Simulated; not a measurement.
Species: the tin ion Sn14+. Configuration: [Ar] 3d10 4s2 4p(1/2: 2, 3/2: 3) 4d(3/2: 1, 5/2: 0) (not the ground configuration). Calculated with a radial shooting solver on a logarithmic mesh with Libxc functionals: Dirac Kohn-Sham, BLYP, spin-unpolarised, spherical densities, finite nucleus; Fermi nuclear charge, rms radius 4.6519 fm.

Unscreened Slater integrals over Kohn-Sham orbitals (hartree). Large and small components are both included. Empty in this configuration: 4d5/2.

integral           value
F0(4d3/2,4d3/2)   1.0676
F2(4d3/2,4d3/2)  0.55040
F0(4d3/2,4p3/2)   1.0948
F2(4d3/2,4p3/2)  0.56846
G1(4d3/2,4p3/2)  0.71932
G3(4d3/2,4p3/2)  0.45527
F0(4d3/2,4p1/2)   1.1073
G1(4d3/2,4p1/2)  0.72727
F0(4d3/2,4s1/2)   1.1207
G2(4d3/2,4s1/2)  0.56312
F0(4d3/2,4d5/2)   1.0639
F2(4d3/2,4d5/2)  0.54863
G2(4d3/2,4d5/2)  0.54804
G4(4d3/2,4d5/2)  0.37124
F0(4p3/2,4p3/2)   1.1258
F2(4p3/2,4p3/2)  0.59495
F0(4p3/2,4p1/2)   1.1395
G2(4p3/2,4p1/2)  0.59981
F0(4p3/2,4s1/2)   1.1541
G1(4p3/2,4s1/2)  0.78680
F0(4p3/2,4d5/2)   1.0908
F2(4p3/2,4d5/2)  0.56624
G1(4p3/2,4d5/2)  0.71729
G3(4p3/2,4d5/2)  0.45370
F0(4p1/2,4p1/2)   1.1539
F0(4p1/2,4s1/2)   1.1691
G1(4p1/2,4s1/2)  0.79954
F0(4p1/2,4d5/2)   1.1032
G3(4p1/2,4d5/2)  0.45603
F0(4s1/2,4s1/2)   1.1853
F0(4s1/2,4d5/2)   1.1163
G2(4s1/2,4d5/2)  0.55984
F0(4d5/2,4d5/2)   1.0603
F2(4d5/2,4d5/2)  0.54697
F4(4d5/2,4d5/2)  0.37052

Time and hardware: the calculation behind this took 0.14 s on one thread (processor not recorded).
